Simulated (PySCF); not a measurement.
Work out the structure from these simulated measurements.

Elements present: C, F, H and O. Monoisotopic mass: 126.0492 u.

* XPS: C1s 292.3, C1s 292.5, C1s 294.7, C1s 295.0, O1s 538.7, O1s 539.7, F1s 692.7, F1s 693.0 eV [ΔSCF SCAN, pcX-2 on the ionised atom, pcseg-1 elsewhere, spin-free X2C]
* Rotational structure: rotational constants A, B, C: 5.010, 0.961, 0.894 GHz [PBE0-D3(BJ)/def2-SVP]
* 13C NMR: chemical shifts (computed TMS as zero) by class: 109.2 (1 C), 98.5 (1 C), 73.2 (1 C), 60.1 (1 C) ppm [GIAO B97-2/pcSseg-1]
* Polarisability: 61.5 au [CAM-B3LYP/def2-SVPD]
* Dipole: 1.30 D [CAM-B3LYP/def2-SVPD]
* UV, first state: lowest singlet excitation: 7.55 eV (164 nm, f = 0.008) [TDDFT CAM-B3LYP/def2-SVPD]
* UV, strongest line: among the 10 lowest singlet transitions: S2 at 8.29 eV (150 nm, f = 0.061) [TDDFT CAM-B3LYP/def2-SVPD]

Gas-phase values; electronic properties from PySCF, density fitting. Levels stand in brackets. Geometry: PBE0-D3(BJ)/def2-SVP, one conformer, isolated molecule. NMR classes are plain means over equivalent atoms (diastereotopic ones count apart unless rotation or inversion swaps them), as if these changed places fast.

Problem. Which formula fits the mass and the elements?

Solution. C4H8F2O2 (calculated 126.0492). No other formula that holds each of these elements comes within 0.0003 u with a fitting electron parity and a possible valence count.

Problem. Propose a structure and show how it fits.

Solution. Numbering: `[CH3:1][O:2][CH2:3][C@H:4]([F:5])[O:6][CH2:7][F:8]`. Its formula, C4H8F2O2, gives 0 degrees of unsaturation, so no ring and no π bond. 4 carbons fall into 4 classes; from least to most shielded: sp3 C–F carbon [C4] (109.2 ppm), sp3 C–F carbon [C7] (98.5 ppm), sp3 carbon bound to oxygen [C3] (73.2 ppm), methoxy carbon [C1] (60.1 ppm). The core levels belong to: C1s 292.3 eV, methoxy carbon [C1]; C1s 292.5 eV, sp3 carbon bound to oxygen [C3]; C1s 294.7 eV, sp3 C–F carbon [C4]; C1s 295.0 eV, sp3 C–F carbon [C7]; O1s 538.7 eV, ether oxygen [O2]; O1s 539.7 eV, ether oxygen [O6]; F1s 692.7 eV, alkyl fluorine [F5]; F1s 693.0 eV, alkyl fluorine [F8]. The optimised geometry has point group C1 and is an asymmetric top. Structure: `COC[C@H](F)OCF`. Computed isomers that give other values at the same levels: `COC(OC)C(F)F` (13C chemical shifts (computed TMS as zero) by class: 117.2 (1 C), 103.4 (1 C), 56.2 (2 C) ppm); `CO[C@@H](F)COCF` (13C chemical shifts (computed TMS as zero) by class: 113.3 (1 C), 103.2 (1 C), 67.6 (1 C), 56.0 (1 C) ppm); `CC(OCF)OCF` (13C chemical shifts (computed TMS as zero) by class: 100.4 (2 C), 98.0 (1 C), 24.0 (1 C) ppm). The assignments are read from this structure; whether some other isomer fits the data as well wasn't checked. The mirror image fits equally.

Conformer computed: `[CH3:1][O:2][CH2:3][C@H:4]([F:5])[O:6][CH2:7][F:8]`: C1–O2–C3–C4 85°, O2–C3–C4–F5 -66°, C3–C4–O6–C7 -164°, C4–O6–C7–F8 75°.

Time and hardware: 7 timed runs behind this (inputs of 16 atoms) needed 17 s to 1.9 min of wall time each (median 36 s), on one thread of various Arm Neoverse processors. Among them: B97-2/pcSseg-1 NMR shielding (4 runs), 17 to 36 s each; TDDFT CAM-B3LYP/def2-SVPD, 1.8 min; PBE0-D3(BJ)/def2-SVP geometry optimisation, 1.9 min. The times give a sense of scale, and aren't a controlled comparison. The hosts were shared with other jobs, which can slow a run.
